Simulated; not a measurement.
Correlation energies from several functionals, in hartree. Species: C3+ [He] 2s1; N [He] 2s2 2p3; Sb4+ [Kr] 4d10 5s1; P4+ [Ne] 3s1. Calculated with a radial shooting solver on a logarithmic mesh with Libxc functionals: non-relativistic Kohn-Sham, r2SCAN, spin-polarised, spherical densities, point nucleus; meta-GGA in the generalised Kohn-Sham scheme. Every spin shell is full or empty, so the densities are truly spherical. Functionals are evaluated on that one density, not self-consistently.

functional        C3+         N     Sb4+       P4+
PW92         -0.20312  -0.42656  -4.6719  -0.93646
VWN5         -0.20411  -0.42898  -4.6927  -0.94127
Chachiyo     -0.19953  -0.41284  -4.6129  -0.92103
PBE         -0.056522  -0.17914  -2.5935  -0.40765
PBEsol      -0.072850  -0.21512  -2.9299  -0.48320
LYP         -0.071175  -0.19215  -2.4518  -0.46501
P86         -0.061642  -0.19621  -2.9341  -0.46457
PW91        -0.067750  -0.19738  -2.8068  -0.45564
AM05         -0.17779  -0.38034  -4.3583  -0.84571
OP (B88)    -0.075875  -0.19367  -2.3924  -0.45206
revTPSS     -0.057279  -0.19236  -2.6209  -0.41822
r2SCAN      -0.054595  -0.18127  -2.5861  -0.40884
B95         -0.073135  -0.19093  -3.1870  -0.49701
Tao-Mo      -0.039294  -0.15283  -2.5078  -0.36994

Cost: 4 timed runs behind this took 0.14 to 0.29 s of wall time each, on one thread of Arm Neoverse N1. The hosts were shared, so the times are rough.
